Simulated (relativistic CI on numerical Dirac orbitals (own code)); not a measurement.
Fm2+: 6p photoemission

Computed with this model: Dirac-Coulomb-Breit CI, orbitals from a KLI potential per configuration, model QED (radiative potential, 1s self-energy scaled to tabulated hydrogen-like ionisation energies), valence Slater integrals scaled by 0.9, multiplet model of photoemission in the sudden approximation; configurations [Rn] 5f12 → [Xe] 4f14 5d10 5f12 6s2 6p5; 80 K; Lorentzian 0.8 eV and Gaussian 0.5 eV FWHM. Energies are those of the free ion, without screening or charge transfer. The energies are binding energies and can lie tens of eV above those of solids. S is read from ⟨S²⟩ = S(S + 1).

free ion: ground-state S = 0.98, centroid 46.13 eV. Peaks (eV, height): 40.3 (100), 42.3 (26), 57.1 (49).

Strongest unbroadened transitions for free ion:

```tsv
Energy (eV)	Relative strength
40.09	100.0
40.28	80.3
40.48	11.8
40.56	22.9
40.61	45.1
41.80	1.3
42.26	35.8
42.39	5.8
42.63	3.4
43.16	11.1
43.35	5.9
44.18	2.2
56.51	74.5
57.24	86.5
57.60	0.1
57.92	0.3
59.42	0.2
60.34	0.4
```
